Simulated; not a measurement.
A set of 12 reactions (ligand exchange), with CCSD(T)/CBS values in kJ/mol:

| reaction | ΔE |
| --- | --- |
| `BO[SiH3]` + `CCNC(C)(C)C` → `BN(CC)C(C)(C)C` + `O[SiH3]` | -15.4 |
| `[NH2][GeH2][B](O)O` + NH₃ → `[NH2][GeH2][NH2]` + `OBO` | -29.1 |
| `[SiH3][S][AlH][SH]` + `N[Si](N)(O)O` → `N[Si](N)(O)O[SiH3]` + `[SH][AlH][SH]` | -44.0 |
| `N[SiH2][Se][SiH3]` + `O[SiH3]` → `N[SiH2]O[SiH3]` + `[SiH3][SeH]` | -48.1 |
| `CBC(C)F` + H–F → `CBF` + `CCF` | -147.8 |
| `C[CH](Cl)[GeH3]` + `SS` → `S[S][GeH3]` + `CCCl` | -66.2 |
| `CB(N)B(O)Cl` + H–F → `CB(N)F` + `OBCl` | -151.9 |
| `BC(=C)O[SiH2]F` + CH₃NH₂ → `CN[SiH2]F` + `BC(=C)O` | 24.1 |
| `FB(Cl)OC(F)(F)F` + `CCO` → `CCOB(F)Cl` + `OC(F)(F)F` | -39.7 |
| `CN[SiH](S)Cl` + NH₃ → `N[SiH](S)Cl` + CH₃NH₂ | 6.8 |
| `N=C[SiH3]` + `N[SiH2]F` → `F[SiH2]N[SiH3]` + `C=N` | -66.7 |
| `CB(F)C(O)S` + `C=N` → `C=NB(C)F` + `OCS` | -67.3 |

Computed with an electronic-structure code on PBE0-D4/def2-TZVP structures; ΔE is electronic, products minus reactants. CBS: MP2 limit from def2 TZ/QZ plus the TZ coupled-cluster correction, frozen cores. This one scheme is used for every species. DFT in def2-TZVPP. B3LYP here is the variant with VWN-RPA as its local correlation; programs differ in this. For Ge, Se outer-core shells are correlated without core-valence functions, which leaves a few kJ/mol of doubt a bond. Scalar relativity is left out up to krypton. Each species was taken in one conformer, which may not be the lowest. Close contacts that the SMILES don't draw, and that count in the energies: S···B 2.43 Å in `CB(F)C(O)S`.

(1) Give the mean, mean absolute and largest difference (level minus CCSD(T)/CBS, kJ/mol) for: PBE-D4, r2SCAN-D4, PBE0-D4, ωB97M-V, B2PLYP, PBE, B3LYP, HF/def2-TZVPP, MP2/def2-TZVPP, CCSD/def2-TZVPP, CCSD(T)/def2-TZVPP, SCS-MP2/def2-QZVPP, HF/CBS(def2), CCSD/CBS(def2). (An estimate is asked.)

The largest T1 diagnostic in the set is 0.013, for `C=NB(C)F` (customary mark 0.02).

CCSD(T)/CBS is a level of theory with its own doubt, and the functionals carry their triple-zeta basis error, so these figures describe this set and don't rank the functionals.

Results:

(1) The calculation gave: 
```json
{"level": "PBE-D4", "mean": "3.3", "mean absolute": "6.5", "largest": "15.0"}
{"level": "r2SCAN-D4", "mean": "-1.4", "mean absolute": "3.6", "largest": "-11.4"}
{"level": "PBE0-D4", "mean": "1.3", "mean absolute": "4.1", "largest": "9.9"}
{"level": "ωB97M-V", "mean": "-2.0", "mean absolute": "2.8", "largest": "-11.5"}
{"level": "B2PLYP", "mean": "-4.9", "mean absolute": "6.5", "largest": "-16.0"}
{"level": "PBE", "mean": "1.4", "mean absolute": "6.8", "largest": "13.0"}
{"level": "B3LYP", "mean": "-5.9", "mean absolute": "9.4", "largest": "-20.6"}
{"level": "HF/def2-TZVPP", "mean": "-12.5", "mean absolute": "20.4", "largest": "-41.2"}
{"level": "MP2/def2-TZVPP", "mean": "-1.8", "mean absolute": "2.3", "largest": "-6.0"}
{"level": "CCSD/def2-TZVPP", "mean": "-2.9", "mean absolute": "4.4", "largest": "-9.1"}
{"level": "CCSD(T)/def2-TZVPP", "mean": "-1.3", "mean absolute": "2.1", "largest": "-5.1"}
{"level": "SCS-MP2/def2-QZVPP", "mean": "-3.5", "mean absolute": "4.4", "largest": "-9.1"}
{"level": "HF/CBS(def2)", "mean": "-13.1", "mean absolute": "21.3", "largest": "-41.5"}
{"level": "CCSD/CBS(def2)", "mean": "-1.6", "mean absolute": "2.8", "largest": "-5.3"}
```

Wall times of runs on species here (2 to 24 atoms): PBE-D4/def2-TZVPP single point (43 runs), 0.2 to 13 s each on 2 to 4 threads, plus one NVIDIA H100 GPU for 3 of the runs; r2SCAN-D4/def2-TZVPP single point (43 runs), 0.5 to 18 s each on 2 to 4 threads, plus one NVIDIA H100 GPU for 3 of the runs; wB97M-V/def2-TZVPP single point (43 runs), 0.55 to 36 s each on 2 to 4 threads, plus one NVIDIA H100 GPU for 3 of the runs; CCSD(T)/def2-QZVPP single point (9 runs), 0.75 s to 4.8 min each on 2 threads, plus one NVIDIA H100 GPU for 4 of the runs; PBE0-D4/def2-TZVP relaxation (43 runs), 0.76 s to 2.7 min each on 2 to 4 threads, plus one NVIDIA H100 GPU for 5 of the runs; PBE0-D4/def2-TZVP vibrational analysis (33 runs), 1.2 s to 6.5 min each on 2 to 4 threads, plus one NVIDIA H100 GPU for 2 of the runs. They ran on various AMD EPYC, Arm Neoverse and Intel Xeon processors (where recorded). Some hosts and some GPUs were shared, so the times are rough. The program was a development build.
